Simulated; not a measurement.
Relaxation path of H9Si4 (intended: SMILES [SiH2][SiH]([SiH3])[SiH3]) (bond Si2-Si3 stretched by 0.5 A). Method: B3LYP (VWN5)/def2-TZVP, unrestricted.

SMILES: [SiH2][SiH]([SiH3])[SiH3]
```xyz
13

Si     0.1815     2.5224     0.1060
Si     0.1104     0.3192    -0.5268
Si    -2.1088    -1.2873     0.2125
Si     2.1316    -0.7307    -0.0526
H     -0.5626     3.5736    -0.5963
H      0.0043     2.8594     1.5227
H      0.0384     0.4352    -2.0078
H     -2.6858    -2.0957    -0.8661
H     -3.1968    -0.4425     0.7201
H     -1.7551    -2.2096     1.2965
H      1.9477    -2.0774     0.4944
H      2.9799    -0.8842    -1.2355
H      2.9153     0.0176     0.9329
```
Charge 0, spin multiplicity 2.

Energy above the end point at the optimiser's evaluations (trial steps that it rejected included):

(evaluation, kcal/mol): (1, 18.74); (3, 2.66); (5, 1.37); (6, 1.26); (8, 0.59); (10, 0.49); (12, 0.17); (14, 0.07); (16, 0.02); (17, 0.01); (19, 0.00); (21, 0.00)

Distances along the way (Å):

```json
[
 {"evaluation": "1", "Si2–Si3": "2.84", "Si1–Si2": "2.29", "Si2–Si4": "2.33"},
 {"evaluation": "5", "Si2–Si3": "2.37", "Si1–Si2": "2.34", "Si2–Si4": "2.37"},
 {"evaluation": "9", "Si2–Si3": "2.36", "Si1–Si2": "2.33", "Si2–Si4": "2.36"},
 {"evaluation": "13", "Si2–Si3": "2.36", "Si1–Si2": "2.34", "Si2–Si4": "2.36"},
 {"evaluation": "17", "Si2–Si3": "2.36", "Si1–Si2": "2.34", "Si2–Si4": "2.35"},
 {"evaluation": "21", "Si2–Si3": "2.36", "Si1–Si2": "2.34", "Si2–Si4": "2.35"}
]
```

Outcome: the intended bonds are there; minimum (C1). <S²> = 0.75.
